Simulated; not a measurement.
Coulomb parameter of the 5f shell of neutral americium in the model configuration [Rn] 5f5 7s2 7p2, as a second difference U = [E(n + 0.5) + E(n - 0.5) - 2 E(n)] / (0.5)^2 with all orbitals relaxed. "Bare": the charge of the atom changes with n. "Screened": the 7p shell takes up the change at fixed total charge, which measures U(5f,5f) + U(7p,7p) - 2 U(5f,7p). Method: scalar-relativistic Kohn-Sham, r2SCAN, spin-unpolarised, spherical densities, finite nucleus; meta-GGA in the generalised Kohn-Sham scheme; Fermi nuclear charge, rms radius 5.9048 fm; computed with a radial shooting solver on a logarithmic mesh with Libxc functionals.

case,configuration,E - E(n) (eV)
start,[Rn] 5f5 7s2 7p2,0.000
bare +0.5,[Rn] 5f5.5 7s2 7p2,-6.217
bare -0.5,[Rn] 5f4.5 7s2 7p2,9.141
screened +0.5,[Rn] 5f5.5 7s2 7p1.5,-5.463
screened -0.5,[Rn] 5f4.5 7s2 7p2.5,6.950

U(bare) = 11.699 eV, U(screened by 7p) = 5.947 eV, against the Slater integral F0(5f,5f) = 20.577 eV with frozen orbitals. The step up makes a negative ion, whose loosely bound charge lowers the bare value.

Timing: 5 timed runs behind this took 0.17 to 0.18 s of wall time each (median 0.17 s), on one thread (processor not recorded).
